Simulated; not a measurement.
C3H7NSi, SMILES `C/C=C1\N[SiH2]1`, relaxed with RKS PBE0-D4/def2-TZVP from a PBE-D4/def2-SVP geometry. The force threshold is 0.005 eV/Å; the program also tests the step.

Charge 0, multiplicity 1.

Start:

```xyz
12

C     0.734   -1.348   -1.324
C    -0.251   -0.254   -1.021
C    -0.402    0.318    0.191
N     0.178    0.191    1.474
Si   -0.948    1.548    1.435
H     1.514   -1.020   -2.047
H     1.253   -1.700   -0.410
H     0.238   -2.232   -1.782
H    -0.900    0.104   -1.836
H     1.170    0.004    1.658
H    -2.160    1.437    2.307
H    -0.426    2.952    1.356
```

```csv
step,energy (eV),largest force (eV/Å),largest move (Å)
1,-12584.2572,0.700,0.000
2,-12584.3209,0.516,0.036
3,-12584.3322,0.102,0.022
4 (rejected),-12584.3314,0.074,0.036
5,-12584.3334,0.027,0.013
6,-12584.3335,0.024,0.013
7,-12584.3336,0.016,0.004
8,-12584.3337,0.016,0.006
9,-12584.3337,0.005,0.002
10,-12584.3337,0.006,0.003
11,-12584.3337,0.003,0.001
```

End:

```xyz
12

C     0.727   -1.334   -1.298
C    -0.260   -0.250   -1.012
C    -0.419    0.322    0.174
N     0.175    0.183    1.453
Si   -0.922    1.518    1.423
H     1.511   -0.997   -1.986
H     1.212   -1.685   -0.385
H     0.243   -2.195   -1.769
H    -0.893    0.091   -1.824
H     1.162    0.029    1.595
H    -2.125    1.412    2.277
H    -0.410    2.906    1.352
```

Hardware: 4 threads of an Arm Neoverse V2 on a shared host. Wall time 30 s, peak host memory 0.51 GiB.
